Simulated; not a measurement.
Reactions of BClGeH4, SMILES `[BH2][GeH2][Cl]`.

Computed with an electronic-structure code on PBE0-D4/def2-TZVP structures; ΔE is electronic, products minus reactants. CBS: MP2 limit from def2 TZ/QZ plus the TZ coupled-cluster correction, frozen cores. This one scheme is used for every species, atoms too. No spin–orbit coupling; open shells (•) take unrestricted orbitals. Spin–orbit coupling would lower the free atoms: a little for B, Cl; clearly for Ge. Bonds to Ge, Se are less sure, by a few kJ/mol each and by 10 to 20 or more in all where they break to atoms, as the def2 sets lack core-valence functions. Scalar relativity is left out up to krypton. One conformer a species, not always the lowest. Close contacts that the SMILES don't draw, and that count in the energies: O···B 1.66 Å in `BC(C)(C)O`.

Question: Order these by ΔE at CCSD(T)/CBS, lowest first. (Best estimate.)
A. `[BH2][GeH2][Cl]` + `S[S][GeH3]` → `[SH][GeH2][Cl]` + `B[S][GeH3]`
B. `[BH2][GeH2][Cl]` → B• + Cl• + Ge• + 4 H•
C. `[BH2][GeH2][Cl]` + tert-butanol → `[CH3][GeH2][Cl]` + `BC(C)(C)O`
D. `[BH2][GeH2][Cl]` + H₂O → `[BH2][GeH2][OH]` + HCl
E. `[BH2][GeH2][Cl]` + H₂Se → `B[SeH]` + `[Cl][GeH3]`
F. `[BH2][GeH2][Cl]` → `BCl` + `[GeH2]`
G. `[BH2][GeH2][Cl]` + CH₃OH → `C[O][GeH2][Cl]` + BH₃
H. `[BH2][GeH2][Cl]` + `CCl` → `BCCl` + `[Cl][GeH3]`

Answer: A (-46.4 kcal/mol), E (-24.4 kcal/mol), C (-10.1 kcal/mol), G (-7.1 kcal/mol), H (-1.8 kcal/mol), D (+13.3 kcal/mol), F (+32.3 kcal/mol), B (+474.3 kcal/mol).

Largest T1 diagnostic: 0.014, for B•.

Wall times of runs on species here (2 to 15 atoms): PBE0-D4/def2-TZVP relaxation (20 runs), 0.65 s to 2.2 min each; PBE0-D4/def2-TZVP vibrational analysis (19 runs), 0.8 s to 3.4 min each. They ran on 2 to 4 threads of various AMD EPYC, Arm Neoverse and Intel Xeon processors (where recorded). Some hosts were shared, and the program was a development build.
